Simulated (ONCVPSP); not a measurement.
What one change does to a pseudopotential (Fr, ONCV)

```
Element                 : francium (Fr)
Generator               : ONCVPSP 4.0.1
Type                    : optimised norm-conserving Vanderbilt (ONCV)
Functional              : PBEsol
Relativity              : scalar-relativistic
Frozen core             : [Xe] 4f14 5d10
Valence charge          : 9
Reference configuration : 6s2 6p6 7s0.5 (charge +0.5)
Partial waves           : 6s+7s: rc 2.25 bohr, ncon 5, nbas 9, qcut 4.3 1/bohr, 3 projectors, debl 2.6 Ha; 6p: rc 2.80 bohr, ncon 4, nbas 8, qcut 5.7 1/bohr, 1 projector; d scattering state at 0.2 Ha: rc 2.65 bohr, ncon 5, nbas 8, qcut 4 1/bohr, 1 projector
Local potential         : polynomial inside 1.45 bohr (lpopt 3, dvloc0 1 Ha)
Core correction         : Teter function, fcfact 2.75, rcfact 1.1
```

In the d channel the program set the typed energies aside and used 0.050 Ha.

All-electron outer shells of the reference configuration (PBEsol, scalar-relativistic, ld1.x):

| shell | level (eV) | outermost node (bohr) | outermost maximum (bohr) |
| --- | --- | --- | --- |
| 6s | -31.01 | 0.88 | 1.58 |
| 6p | -14.70 | 1.01 | 1.93 |
| 7s | -3.94 | 2.11 | 4.30 |

Change: s: rc 3.04.

Cutoffs: the cutoffs (Ha) at which the residual kinetic energy of the hardest occupied pseudo-wave falls to 1 and 0.1 mHa per electron; they do not see the model core or the augmentation charge, which bear on the density cutoff. Errors are all-electron minus pseudo energies relative to the spin-unpolarised reference configuration.

Predict the effect on cutoff, ghosts and configuration errors.

The potential gets softer (9.3 Ha and 37 Ha → 8.4 Ha and 11 Ha); the errors of the 4 common tests hardly move; neither file shows a bound ghost. A larger radius leaves more room for a smooth pseudo-wave, so fewer plane waves are needed.

| quantity | base | changed |
| --- | --- | --- |
| cutoff, loose | 9.3 Ha | 8.4 Ha |
| cutoff, tight | 37 Ha | 11 Ha |
| loose cutoff by channel | s 9.3 Ha, p 8.4 Ha | s 6.4 Ha, p 8.4 Ha |
| bound ghosts | none | none |
| GHOST(+) flags under 300 eV | p at 15.5 eV, s at 64.8 eV | p at 15.5 eV, s at 63.6 eV |
| error for 6s2 6p6 7s1, meV [ΔE -1.52 eV] | +0.1 | +0.1 |
| error for 6s2 6p6 7s0, meV [ΔE 2.45 eV] | 0.0 | 0.0 |
| error for 6s2 6p6 7s0 7p1, meV [ΔE 0.07 eV] | +18 | +18 |
| error for 6s2 6p6 6d0.5 7s0.5, meV [ΔE -0.55 eV] | +0.2 | +0.2 |
| p: phases at 2.85 bohr within 0.05 rad from the reference energy up to (Ha; the scan ends near 5) | 0.1 | 0.1 |
| d: phases at 2.70 bohr within 0.05 rad from the reference energy up to (Ha; the scan ends near 5) | 0.8 | 0.8 |
| rms error of d²Exc/dni dnj with the model core, mHa | 2.99 | 2.46 |

Run times: of two timed runs behind this, the shorter took 6.2 s of wall time and the longer 6.5 s, on one thread (processor not recorded).
